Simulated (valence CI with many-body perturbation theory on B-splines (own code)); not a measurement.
E1 transitions of Fl99+

Level of theory: relativistic CI+MBPT: five valence electrons over a frozen Dirac-Fock core [Ne], a basis of 9 s, 9 p, 8 d, 6 f, 3 g, 1 h functions for each j, with the one-electron correlation potential Σ1 (screened to all orders), the two-electron term Σ2, the three-electron term Σ3, Breit, model QED; selected single and double excitations, second order for the rest (own B-spline code, finite nucleus).

No measured spectrum was set against this ion. As an estimate, large intervals hold to a few tenths of a per cent, small ones and those within an open d or f shell to about a per cent. Among the levels kept, up to 630 cm⁻¹ of a level comes from second order outside the variational space, and about a tenth of that is noise between levels of different J, which matters for small intervals. The start configuration was taken from a lighter ion of the sequence.

Lines 51 to 100 of 223 in falling wavelength, among levels below 4893.1 eV, chosen from the strongest by gf and those to the six lowest levels. Wavelengths and rates use the calculated energies. Electric multipoles are in the length gauge, E1 and E2 with the static RPA response of the core. Weak lines are less certain than strong ones. Lines between different terms over intervals too small for the method are left out, as are lines whose strength nearly cancels. The highest levels of a list are the least certain.

Levels are named by their leading jj configuration (3d3/2^4 stands for four electrons in 3d with j = 3/2), which in mixed levels can hold well under half, so a name can repeat and another be missing. Letters in brackets count levels of one name in rising energy.

```csv
λ vac (Å),Upper,Lower,A (s⁻¹),S (a.u.) with core polarisation,S without
32.70,(3s^2 3p1/2 3d3/2 3d5/2) J=5/2 [b],(3s^2 3p1/2 3p3/2 3d5/2) J=7/2 [b],8.48e+10,8.78e-03,8.87e-03
32.63,(3s^2 3p1/2 3p3/2 3d3/2) J=3/2 [a],(3s^2 3p1/2 3p3/2^2) J=3/2,4.68e+10,3.21e-03,3.24e-03
32.52,(3s 3p1/2^2 3p3/2 3d3/2) J=3/2 [b],(3s^2 3p1/2 3p3/2 3d3/2) J=3/2 [b],4.80e+10,3.26e-03,3.30e-03
32.40,(3s 3p1/2^2 3p3/2 3d3/2) J=3/2 [b],(3s^2 3p1/2 3p3/2 3d3/2) J=1/2 [a],4.54e+10,3.05e-03,3.08e-03
32.20,(3s^2 3p1/2 3d3/2^2) J=5/2,(3s^2 3p1/2 3p3/2 3d3/2) J=3/2 [b],1.70e+10,1.68e-03,1.69e-03
32.12,(3s 3p1/2^2 3p3/2 3d5/2) J=7/2 [a],(3s^2 3p1/2 3p3/2 3d5/2) J=7/2 [a],1.24e+10,1.62e-03,1.64e-03
32.08,(3s 3p1/2^2 3d3/2^2) J=5/2,(3s^2 3p1/2 3d3/2^2) J=5/2,3.91e+10,3.83e-03,3.87e-03
31.97,(3s^2 3p1/2 3d3/2 3d5/2) J=9/2,(3s^2 3p1/2 3p3/2 3d5/2) J=7/2 [b],7.43e+09,1.20e-03,1.21e-03
31.92,(3s 3p1/2^2 3p3/2 3d5/2) J=7/2 [b],(3s^2 3p1/2 3p3/2 3d5/2) J=9/2,9.78e+10,1.26e-02,1.27e-02
31.77,(3s 3p1/2^2 3d3/2^2) J=5/2,(3s 3p1/2^2 3p3/2 3d3/2) J=3/2 [b],5.74e+10,5.46e-03,5.51e-03
31.77,(3s^2 3p1/2 3p3/2 3d3/2) J=3/2 [b],(3s^2 3p1/2 3p3/2^2) J=5/2,8.54e+10,5.41e-03,5.47e-03
31.62,(3s^2 3p1/2 3d3/2 3d5/2) J=3/2 [a],(3s^2 3p1/2 3p3/2 3d5/2) J=5/2 [b],1.47e+10,9.15e-04,9.23e-04
31.55,(3s 3p1/2^2 3p3/2 3d3/2) J=3/2 [b],(3s^2 3p1/2 3p3/2 3d3/2) J=5/2 [a],6.08e+10,3.77e-03,3.81e-03
31.55,(3s 3p1/2^2 3p3/2^2) J=1/2,(3s^2 3p1/2 3p3/2^2) J=3/2,2.68e+05,8.31e-09,8.15e-09
31.43,(3s^2 3p1/2 3p3/2 3d3/2) J=5/2 [a],(3s^2 3p1/2 3p3/2^2) J=3/2,1.91e+09,1.76e-04,1.78e-04
31.27,(3s^2 3p1/2 3p3/2 3d3/2) J=7/2,(3s^2 3p1/2 3p3/2^2) J=5/2,8.46e+09,1.02e-03,1.03e-03
31.08,(3s 3p1/2^2 3p3/2 3d3/2) J=5/2 [a],(3s 3p1/2^2 3p3/2^2) J=5/2,9.63e+09,8.57e-04,8.63e-04
30.90,(3s^2 3p1/2 3d3/2 3d5/2) J=5/2 [a],(3s^2 3p1/2 3p3/2 3d5/2) J=3/2 [a],1.60e+10,1.40e-03,1.41e-03
30.89,(3s 3p1/2^2 3p3/2 3d3/2) J=3/2 [a],(3s 3p1/2^2 3p3/2^2) J=5/2,4.75e+10,2.76e-03,2.79e-03
30.70,(3s 3p1/2^2 3p3/2 3d3/2) J=1/2 [b],(3s^2 3p1/2 3p3/2 3d3/2) J=3/2 [b],1.55e+11,4.43e-03,4.47e-03
30.63,(3s^2 3p1/2 3p3/2 3d3/2) J=1/2 [a],(3s^2 3p1/2 3p3/2^2) J=3/2,1.77e+10,5.01e-04,5.05e-04
30.61,(3s 3p1/2^2 3p3/2 3d5/2) J=3/2 [b],(3s^2 3p1/2 3p3/2 3d5/2) J=5/2 [a],2.29e+10,1.30e-03,1.31e-03
30.56,(3s^2 3p1/2^2 3d3/2) J=3/2,(3s^2 3p1/2^2 3p3/2) J=3/2,3.49e+10,1.97e-03,1.98e-03
30.53,(3s^2 3p1/2 3p3/2 3d3/2) J=3/2 [b],(3s^2 3p1/2 3p3/2^2) J=3/2,3.59e+07,2.02e-06,2.13e-06
30.47,(3s 3p1/2^2 3p3/2 3d5/2) J=7/2 [b],(3s^2 3p1/2 3p3/2 3d5/2) J=7/2 [a],4.62e+10,5.16e-03,5.22e-03
30.43,(3s 3p1/2^2 3d3/2^2) J=1/2,(3s 3p1/2^2 3p3/2 3d3/2) J=1/2 [b],8.33e+10,2.32e-03,2.34e-03
30.42,(3s 3p1/2^2 3p3/2 3d3/2) J=3/2 [b],(3s^2 3p1/2 3p3/2 3d3/2) J=3/2 [a],2.37e+10,1.32e-03,1.33e-03
30.24,(3s^2 3p1/2 3d3/2^2) J=1/2,(3s^2 3p1/2 3p3/2 3d3/2) J=1/2 [b],4.72e+10,1.29e-03,1.30e-03
29.88,(3s 3p1/2^2 3d3/2^2) J=3/2,(3s 3p1/2^2 3p3/2 3d3/2) J=3/2 [a],4.02e+10,2.12e-03,2.14e-03
29.80,(3s^2 3p1/2 3d3/2 3d5/2) J=3/2 [a],(3s^2 3p1/2 3p3/2 3d5/2) J=5/2 [a],1.64e+10,8.56e-04,8.64e-04
29.77,(3s 3p1/2^2 3d3/2^2) J=5/2,(3s 3p1/2^2 3p3/2 3d3/2) J=7/2,2.50e+10,1.95e-03,1.97e-03
29.62,(3s 3p1/2^2 3p3/2 3d3/2) J=7/2,(3s 3p1/2^2 3p3/2^2) J=5/2,1.88e+10,1.92e-03,1.94e-03
29.10,(3s 3p1/2^2 3p3/2 3d3/2) J=5/2 [b],(3s^2 3p1/2 3p3/2 3d3/2) J=7/2,3.02e+10,2.21e-03,2.24e-03
28.87,(3s^2 3p1/2 3d3/2 3d5/2) J=7/2 [a],(3s^2 3p1/2 3p3/2 3d5/2) J=7/2 [a],8.24e+09,7.83e-04,7.90e-04
28.84,(3s 3p1/2^2 3d3/2^2) J=1/2,(3s 3p1/2^2 3p3/2 3d3/2) J=3/2 [b],3.85e+10,9.11e-04,9.19e-04
28.72,(3s^2 3p1/2 3d3/2 3d5/2) J=9/2,(3s^2 3p1/2 3p3/2 3d5/2) J=9/2,3.81e+10,4.45e-03,4.49e-03
28.42,(3s 3p1/2^2 3d3/2^2) J=5/2,(3s 3p1/2^2 3p3/2 3d3/2) J=5/2 [a],2.13e+10,1.45e-03,1.46e-03
27.92,(3s 3p1/2^2 3p3/2 3d3/2) J=5/2 [b],(3s^2 3p1/2 3p3/2 3d3/2) J=5/2 [a],2.09e+10,1.35e-03,1.36e-03
27.62,(3s^2 3p1/2 3d3/2^2) J=3/2,(3s^2 3p1/2 3p3/2 3d3/2) J=5/2 [b],2.87e+10,1.20e-03,1.21e-03
27.10,(3s^2 3p1/2 3p3/2 3d3/2) J=1/2 [b],(3s^2 3p1/2 3p3/2^2) J=1/2,6.61e+09,1.30e-04,1.32e-04
26.94,(3s^2 3p1/2 3p3/2 3d3/2) J=5/2 [b],(3s^2 3p1/2 3p3/2^2) J=5/2,8.71e+09,5.04e-04,5.09e-04
26.67,(3s^2 3p1/2 3p3/2 3d3/2) J=3/2 [c],(3s^2 3p1/2 3p3/2^2) J=1/2,5.13e+09,1.92e-04,1.94e-04
26.03,(3s^2 3p1/2 3p3/2 3d3/2) J=5/2 [b],(3s^2 3p1/2 3p3/2^2) J=3/2,3.80e+09,1.98e-04,1.99e-04
25.11,(3s^2 3p1/2 3p3/2 3d3/2) J=3/2 [c],(3s^2 3p1/2 3p3/2^2) J=5/2,1.31e+10,4.09e-04,4.16e-04
24.68,(3s^2 3p1/2 3p3/2 3d3/2) J=1/2 [b],(3s^2 3p1/2 3p3/2^2) J=3/2,2.56e+10,3.79e-04,3.83e-04
24.32,(3s^2 3p1/2 3p3/2 3d3/2) J=3/2 [c],(3s^2 3p1/2 3p3/2^2) J=3/2,1.21e+09,3.44e-05,3.51e-05
14.23,(3s 3p1/2^2 3p3/2 3d5/2) J=3/2 [a],(3s^2 3p1/2 3p3/2 3d3/2) J=3/2 [c],2.37e+11,1.35e-03,1.36e-03
14.11,(3s 3p1/2^2 3p3/2 3d5/2) J=3/2 [a],(3s^2 3p1/2 3p3/2 3d3/2) J=1/2 [b],1.28e+11,7.08e-04,7.12e-04
13.84,(3s 3p1/2^2 3p3/2 3d5/2) J=7/2 [a],(3s^2 3p1/2 3p3/2 3d3/2) J=5/2 [b],1.33e+11,1.39e-03,1.40e-03
13.53,(3s 3p1/2^2 3p3/2 3d5/2) J=7/2 [b],(3s^2 3p1/2 3p3/2 3d3/2) J=5/2 [b],2.21e+11,2.16e-03,2.18e-03
```

Run time: the run behind this needed 2.7 min of wall time on one thread of Arm Neoverse V1. The host was shared with other jobs, which can slow a run.
